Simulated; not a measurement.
Results of a calculation; reference values are marked as such.
Ru4+, configuration [Ar] 3d10 4s2 4p5.5 4d4 4f0.5 (fractional occupations, a model configuration). Level of theory: Dirac Kohn-Sham, LDA (Slater exchange, VWN5 correlation), spin-unpolarised, spherical densities, finite nucleus; open shells fill j = l - 1/2 first; Fermi nuclear charge, rms radius 4.4809 fm (a radial shooting solver on a logarithmic mesh with Libxc functionals).

Normalised radial functions P(r) = r R(r) (large component), r in bohr:

r	3d3/2	4s1/2	4p3/2
0.001523	0.0000	0.0584	0.0010
0.002327	0.0000	0.0840	0.0022
0.003585	0.0001	0.1192	0.0051
0.005521	0.0004	0.1634	0.0115
0.008437	0.0014	0.2108	0.0249
0.013	0.0044	0.2484	0.0529
0.02002	0.0140	0.2435	0.1060
0.03059	0.0418	0.1510	0.1928
0.04712	0.1191	-0.0650	0.3083
0.07258	0.3062	-0.3346	0.3844
0.1109	0.6681	-0.4003	0.2758
0.1708	1.1985	0.0084	-0.1287
0.2631	1.6071	0.5904	-0.5604
0.4021	1.4751	0.3952	-0.3728
0.6193	0.8228	-0.6658	0.5241
0.954	0.2322	-1.1623	1.0938
1.458	0.0263	-0.6214	0.7319
2.245	0.0007	-0.1131	0.1898
3.459	0.0000	-0.0051	0.0146
5.285	0.0000	0.0000	0.0002
8.141	0.0000	0.0000	0.0000

3d3/2: eigenvalue -333.31 eV, 0 radial nodes, <r> = 0.382 bohr, 90 % of the charge inside 0.608 bohr. 4s1/2: eigenvalue -130.75 eV, 3 radial nodes at r = 0.0423, 0.170, 0.480 bohr, <r> = 0.998 bohr, 90 % of the charge inside 1.45 bohr. 4p3/2: eigenvalue -98.782 eV, 2 radial nodes at r = 0.153, 0.491 bohr, <r> = 1.10 bohr, 90 % of the charge inside 1.61 bohr.

Time and hardware: the calculation behind this took 0.15 s (wall time) on one thread (processor not recorded).
